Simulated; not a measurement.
Values are calculated unless marked as measured or tabulated.
All-electron atom: Tb2+ in [Xe] 4f9.

Code: a radial shooting solver on a logarithmic mesh with Libxc functionals. Model: scalar-relativistic Kohn-Sham, exchange-only B88, spin-polarised, spherical densities, point nucleus; open shells are filled with parallel spins first (spin-orbit coupling, left out, can overturn this in heavy ions).

Energy parts (Ry):
| part | energy |
|---|---|
| total | -23411.8549 |
| kinetic | 25207.7478 |
| electron-nucleus | -57166.7070 |
| Hartree | 9053.5128 |
| exchange | -506.4084 |

Orbitals (lengths in bohr, moments of r in powers of bohr; r(max) is where P^2 peaks):
orbital	occ.	eigenvalue (Ry)	r(max)
1s up	1	-3813.159	0.01364
1s down	1	-3813.159	0.01364
2s up	1	-632.8415	0.07749
2s down	1	-632.8387	0.07749
2p up	3	-562.4250	0.06279
2p down	3	-562.4231	0.06279
3s up	1	-141.0935	0.2198
3s down	1	-140.9521	0.2197
3p up	3	-119.3831	0.2158
3p down	3	-119.2422	0.2157
3d up	5	-91.08737	0.1764
3d down	5	-90.97945	0.1763
4s up	1	-28.78961	0.5047
4s down	1	-28.45690	0.5045
4p up	3	-21.64369	0.5270
4p down	3	-21.31333	0.5268
4d up	5	-11.84102	0.5468
4d down	5	-11.51403	0.5466
5s up	1	-4.50083	1.178
5s down	1	-4.32132	1.188
5p up	3	-2.81325	1.342
5p down	3	-2.68172	1.360
4f up	7	-1.25915	0.5548
6s up	0	-1.02188	3.095
6s down	0	-0.99989	3.150
4f down	2	-0.97539	0.5571
5d up	0	-0.95588	1.951
5d down	0	-0.90907	2.027
6p up	0	-0.71960	3.862
6p down	0	-0.70576	3.941

The highest occupied level is 4f down at -13.271 eV. The configuration is held as typed, so some empty levels lie below it. The density falls to 0.001 e/bohr^3 at r = 3.45 bohr. Summed over all electrons, <r^2> = 39.12 bohr^2, which gives a Langevin (diamagnetic) susceptibility term of -31 x 10^-6 cm^3/mol.

Time and hardware: the calculation behind this needed 0.3 s (wall time) on one thread of Arm Neoverse V2. The host was shared with other jobs.
